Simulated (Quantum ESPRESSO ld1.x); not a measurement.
Results of a calculation; reference values are marked as such.
Problem. Md43+, configuration [Kr] 4d10 4f12. Level of theory: Dirac Kohn-Sham, relativistic LDA (MacDonald-Vosko exchange, VWN5 correlation), spin-unpolarised, spherical densities, point nucleus; open shells fill j = l - 1/2 first (ld1.x of Quantum ESPRESSO 7.5). Some entries of the table are withheld. Estimate them.

| orbital | occ. | eigenvalue (hartree) | <r> (bohr) | <r^2> (bohr^2) |
|---|---|---|---|---|
| 1s1/2 | 2 | -5391.1078 | 0.01183 | 0.0001998 |
| 2s1/2 | 2 | -1094.1297 | 0.04877 | 0.002895 |
| 2p1/2 | 2 | -1059.6552 | (1) | 0.001953 |
| 2p3/2 | 4 | -836.6287 | (2) | 0.003105 |
| 3s1/2 | 2 | -327.9533 | 0.1273 | 0.01873 |
| 3p1/2 | 2 | -312.5265 | 0.1190 | 0.01666 |
| 3p3/2 | 4 | -259.4668 | 0.1393 | 0.02257 |
| 3d3/2 | 4 | -236.4558 | (3) | 0.01668 |
| 3d5/2 | 6 | -226.2544 | (4) | 0.01822 |
| 4s1/2 | 2 | -128.3771 | 0.2701 | 0.08251 |
| 4p1/2 | 2 | (5) | 0.2664 | 0.08092 |
| 4p3/2 | 4 | (6) | 0.3021 | 0.1035 |
| 4d3/2 | 4 | -95.1641 | 0.2926 | 0.09832 |
| 4d5/2 | 6 | -92.3688 | 0.3023 | 0.1047 |
| 4f5/2 | 6 | (7) | 0.2788 | (8) |
| 4f7/2 | 6 | (9) | 0.2831 | (10) |

Solution. 
(1) 2p1/2 <r> (bohr): 0.03897
(2) 2p3/2 <r> (bohr): 0.05045
(3) 3d3/2 <r> (bohr): 0.1192
(4) 3d5/2 <r> (bohr): 0.1251
(5) 4p1/2 eigenvalue (hartree): -121.2667
(6) 4p3/2 eigenvalue (hartree): -106.0116
(7) 4f5/2 eigenvalue (hartree): -78.2572
(8) 4f5/2 <r^2> (bohr^2): 0.08902
(9) 4f7/2 eigenvalue (hartree): -77.4307
(10) 4f7/2 <r^2> (bohr^2): 0.09167

Run time: the calculation behind this needed 0.81 s on one thread of Intel Xeon at 2.6 GHz. The host was shared with other jobs, which can slow a run.
